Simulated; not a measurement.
`[NH2][AlH][SiH3]` + `B[SiH2]C` → `B[SiH](C)[SiH3]` + `[NH2][AlH2]`  (formal exchange of groups at the Si–Al bond)

Gas-phase electronic energies from the program, PBE0-D4/def2-TZVP geometries. CCSD(T)/CBS is the MP2 limit (def2-TZVPP, def2-QZVPP) plus CCSD(T) − MP2 in def2-TZVPP, frozen cores. This one scheme is used for every species. DFT in def2-TZVPP. One conformer a species, not always the lowest.

```
           species  r2SCANh-D4 energy (Eh)
`[NH2][AlH][SiH3]`              -590.25356
        `B[SiH2]C`              -356.57452
 `B[SiH](C)[SiH3]`              -647.25546
     `[NH2][AlH2]`              -299.57436
```

Q: Work out ΔE.

A: ΔE = (-647.25546) + (-299.57436) − (-590.25356) − (-356.57452) = -0.00174 Eh = -0.05 eV. CCSD(T)/CBS gives -0.01 eV.

Largest T1 diagnostic among the species: 0.013.

The D4 term adds −0.06 eV with B3LYP and −0.03 eV with PBE0; it sums over pairs of atoms, weighted by their polarisabilities, and B3LYP, whose exchange is more repulsive, gets the larger term. In def2-TZVPP, CCSD(T) changes the Hartree–Fock value by −0.09 eV (the triples alone add −0.02 eV) and MP2 changes it by −0.13 eV.

B3LYP here is the variant with VWN-RPA as its local correlation; programs differ in this.

Wall times of runs on species here (6 to 13 atoms): PBE0-D4/def2-TZVPP single point (4 runs), 1.5 to 3.3 s each; PBE0-D4/def2-TZVP vibrational analysis (4 runs), 46 s to 2.6 min each. They ran on 2 to 4 threads of various AMD EPYC and Arm Neoverse processors (where recorded). Some hosts were shared with other jobs. The program was a development build.
